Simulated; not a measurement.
Ideal-gas functions of C₃H₃AlOSe, SMILES `O=[CH][AlH][C]#C[SeH]` at 298.15 K and 1 bar, from a frequency run at PBE0-D4/def2-TZVP.

Molar mass 161.0 g/mol, point group C1 (symmetry number 1), electronic degeneracy 1, moments of inertia 90.036, 988.76, 1078.722 u Å². Harmonic wavenumbers (cm⁻¹, unscaled): 28, 42, 91, 132, 153, 282, 342, 368, 396, 415, 539, 691, 791, 795, 865, 1389, 1742, 1938, 2167, 2413, 2766.

Use S(trans) = R[1.5 ln M + 2.5 ln T − 1.1517]; rotational temperatures θ = 24.2544 K / I; S(rot) = R[ln(√π/σ · √(T³/θAθBθC)) + 1.5]; for each mode x = 1.438777 ν̃/T, S = R[x/(eˣ − 1) − ln(1 − e⁻ˣ)] and H = RT x/(eˣ − 1); 1 cm⁻¹ = 0.0119627 kJ/mol; R = 8.31446 J/(mol·K).

Task: By hand: the entropy, in J/(mol·K).

Result: Translation 172.2. Rotation: θ = 0.2694, 0.0245, 0.0225 K, giving 124.9. Vibration, mode by mode: 24.96, 21.60, 15.22, 12.20, 11.02, 6.37, 5.03, 4.55, 4.09, 3.80, 2.37, 1.33, 0.90, 0.88, 0.67, 0.08, 0.02, 0.01, 0.00, 0.00, 0.00, in all 115.1. Electronic 0.0. Sum 412.2 J/(mol·K).

Task: By hand: H − E and G − E in kJ/mol, counted from the electronic energy.

Result: Zero-point energy ½ × 18345 × 0.0119627 = 109.7; thermal vibration 16.0; translation, rotation and pV give 4 RT = 9.9. H − E = 135.6 kJ/mol, and G − E = 135.6 − 298.15 × 412.2/1000 = 12.7 kJ/mol.

Vibration gives 28 % of the entropy, 74.0 J/(mol·K) of it from the modes under 150 cm⁻¹: soft modes count most, and the harmonic formula is weakest for them. The sum counts one conformer and one mirror image; others add a mixing term.

Wall-clock times of runs on this molecule (9 atoms): PBE0-D4/def2-TZVP relaxation, 30 s; PBE0-D4/def2-TZVP vibrational analysis, 3 min. They ran on 4 threads of Arm Neoverse V2. The hosts were shared, so the times are rough. The program was a development build.
